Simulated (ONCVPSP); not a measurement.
PBEsol ONCV dataset for rubidium, scalar-relativistic all-electron reference.

Rb (Z = 37), optimised norm-conserving Vanderbilt (ONCV), made with ONCVPSP 4.0.1 (PBEsol, scalar-relativistic). Core [Kr], reference 4d0.5 5s0.5. Waves: 5s: rc 3.80 bohr, ncon 4, nbas 8, qcut 1.5 1/bohr, 2 projectors, debl 0.9 Ha; p scattering state at 0.1 Ha: rc 4.05 bohr, ncon 4, nbas 8, qcut 2.4 1/bohr, 3 projectors, debl 2.6 Ha; 4d: rc 4.00 bohr, ncon 3, nbas 8, qcut 2.4 1/bohr, 2 projectors, debl 2.4 Ha. Local part: polynomial inside 3.65 bohr (lpopt 5, dvloc0 0 Ha). Core correction: Teter function, fcfact 2.75, rcfact 1.05.

All-electron outer shells of the reference configuration (PBEsol, scalar-relativistic, ld1.x):

```
shell  level (eV)  outermost node (bohr)  outermost maximum (bohr)
   4p      -16.75                   0.64                      1.42
   5s       -2.60                   1.78                      4.27
   4d       -0.38                   0.70                      6.95
```

Question: Estimate the cutoffs (Ha) at which the residual kinetic energy of the hardest occupied pseudo-wave falls to 1 and 0.1 mHa per electron.

Answer: 2.4 Ha and 5.5 Ha. The cutoffs count occupied waves only; projector 2 of the d channel, the hardest unoccupied one, needs 23 Ha at the loose tolerance.

Question: What does a ghost test show?

Answer: No bound ghost flagged but for a GHOST(-) flag that falls on a real empty level of the atom; GHOST(+) flagged for s at 32.5 eV, d at 73.4 eV, p at 150.1 eV.

Its largest configuration-test error is +10 meV (4d1 5s0). 2 of 4 tests not solved or not reliable.

Cost: the ONCVPSP run behind this needed 7 s of wall time on one thread (processor not recorded).
